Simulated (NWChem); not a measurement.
```tsv
	SMILES	formula	geometry optimised at
A	ClBr	BrCl	PBE0/def2-SVP
B	[SeH][Zn][Cl]	ZnHSeCl	PBE0/def2-SVP
C	[Cl][Be][SeH]	BeHSeCl	PBE0/def2-SVP
D	Cl[Se][SeH]	HSe2Cl	PBE0/def2-SVP
```

Q: Rank by static isotropic polarisability, lowest first, as NWChem gives it at PBE0/def2-SVPD. Flexible species stand in one conformer each, which need not be the lowest.

A: A (37.4 bohr³), C (57.8 bohr³), B (67.7 bohr³), D (74.2 bohr³)
